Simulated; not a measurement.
Saddle point of C2H8OSi, singlet (C₂H₈OSi (CO[SiH2]C) → CH₄Si ([CH2][SiH2]) + CH₄O ([CH3][OH]) (still joined by a long Si–O bond); bonds formed: O2–H5; bonds broken: C4–H5; bonds weakened to dative contacts: Si1–O2), PBE0-D4/def2-TZVP structure:

```tsv
atom	x (Å)	y (Å)	z (Å)
Si1	-0.3276	1.1723	0.3534
O2	-0.4975	-0.7190	0.1840
C3	0.4568	-1.6670	0.6726
C4	-0.2537	1.3725	-1.3808
H5	-0.3831	-0.4388	-0.8216
H6	-1.5416	1.4439	1.1596
H7	0.8961	1.2022	1.1999
H8	0.3561	-1.7171	1.7552
H9	1.4737	-1.3620	0.4133
H10	0.2354	-2.6425	0.2405
H11	-1.1129	1.7509	-1.9259
H12	0.6985	1.6047	-1.8500
```

Energies are electronic, without zero-point energy. Barriers and step energies count from the start structure reached by relaxing down the imaginary mode; all methods use the PBE0-D4 structures, on which another method's saddle can fall below an end. Basis: def2-TZVPP, with def2-QZVPP for the basis limit; cores frozen in the correlated methods. B3LYP uses VWN-RPA correlation. Extrapolation: Hartree–Fock as exp(−7.88 √X), correlation as X^−2.97.

| method | barrier (eV) | step energy (eV) |
| --- | --- | --- |
| SPW92 | 2.662 | 2.768 |
| PBE-D4 | 2.811 | 2.781 |
| BLYP-D4 | 2.904 | 2.805 |
| r2SCAN-D4 | 3.027 | 3.000 |
| B97M-V | ? | 3.026 |
| PBE0-D4 | 3.031 | 2.981 |
| B3LYP-D4 | 3.077 | 2.973 |
| r2SCAN0-D4 | 3.155 | 3.109 |
| BHLYP-D4 | ? | 3.188 |
| CAM-B3LYP-D4 | 3.164 | 3.078 |
| wB97X-V | 3.193 | 3.107 |
| wB97M-V | 3.079 | 2.987 |
| B2PLYP | 3.112 | 3.018 |
| PBE-QIDH | ? | 3.111 |
| RPA on PBE | 3.093 | 2.992 |
| HF | 3.692 | 3.420 |
| MP2 | 3.094 | 3.047 |
| CCSD | 3.232 | 3.107 |
| CCSD(T) | 3.119 | 3.023 |

Question: Fill in the withheld barriers. (Judge from chemistry; the value comes from the calculation.)

Answer: Computed: BHLYP-D4 3.323; B97M-V 3.122; PBE-QIDH 3.163 eV. Each is the energy of the saddle less that of the start structure, by the same method.

For comparison, the barrier by CCSD(T) at an estimated basis limit (MP2 extrapolated from triple and quadruple zeta, plus CCSD(T) − MP2 in triple zeta) is 3.112 eV.

T1 diagnostic: at most 0.014.

Labels in which every atom is bracketed show which atoms are joined, not bond orders.

For scale, one of the runs: CCSD(T)/def2-TZVPP, 247 basis functions, launched by `dft run in.yaml --threads 4 --pin off --events-out ev --progress --plain --max-ram 9574MiB`. Time: 98 s of wall clock on 4 CPU threads of an Arm Neoverse V2; the host was shared. Peak host memory: 5.1 GiB.
